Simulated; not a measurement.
Values are calculated unless marked as measured or tabulated.
Neutral lawrencium inside a hard spherical wall (all orbitals vanish at R), configuration held at [Rn] 5f14 7s2 7p1 and not refilled when levels cross. Code: a radial shooting solver on a logarithmic mesh with Libxc functionals. Model: scalar-relativistic Kohn-Sham, PBE, spin-polarised, spherical densities, finite nucleus; open shells are filled with parallel spins first (spin-orbit coupling, left out, can overturn this in heavy ions); Fermi nuclear charge, rms radius 5.95 fm (estimated from 0.836 A^(1/3) + 0.57 fm). Eigenvalues in eV for spin up, with the zero of energy where the potential of the charges vanishes at infinity; a dash marks a level that is unbound or too diffuse for the functional's potential to be trusted. A positive occupied level is held by the wall or, in an anion where self-interaction has pushed it up, behind a barrier. The pressure on the wall is -dE/dV.

| R (bohr) | E (hartree) | kinetic (hartree) | e(6p) | e(5f) | e(7s) | e(6d, empty) | e(7p) | e(6f, empty) | pressure (GPa) |
|---|---|---|---|---|---|---|---|---|---|
| free | -37491.9845 | 46604.345 | -32.352 | -14.334 | -6.683 | -3.046 | -2.120 | - | 0 |
| 20 | -37491.9845 | 46604.345 | -32.351 | -14.334 | -6.683 | -3.045 | -2.119 | 1.001 | < 0.0001 |
| 10 | -37491.9787 | 46604.378 | -32.042 | -14.021 | -6.458 | -2.785 | -1.819 | 3.707 | 0.0988 |
| 7 | -37491.9236 | 46604.661 | -30.783 | -12.737 | -5.525 | -1.693 | -0.123 | 7.941 | 2.50 |
| 6 | -37491.8359 | 46605.068 | -29.582 | -11.494 | -4.426 | -0.557 | 1.916 | 11.315 | 8.92 |
| 5 | -37491.5941 | 46606.081 | -27.471 | -9.260 | -1.853 | 1.716 | 6.548 | 17.377 | 37.0 |
| 3.5 | -37489.8325 | 46612.945 | -19.817 | -0.677 | 13.612 | 12.174 | 31.692 | 40.884 | 543 |
| 3 | -37487.6041 | 46621.593 | -13.066 | 6.850 | 30.806 | 22.205 | 56.774 | 60.068 | 1740 |
| 2.5 | -37481.8852 | 46643.256 | 1.494 | 21.800 | 69.903 | 43.635 | 109.12 | 96.436 | 6890 |
| 2 | -37464.3930 | 46705.967 | 39.689 | 54.873 | 170.25 | 97.789 | 233.13 | 176.11 | 35800 |

Time and hardware: 10 timed runs behind this took 0.3 to 0.37 s of wall time each (median 0.34 s), on one thread (processor not recorded).
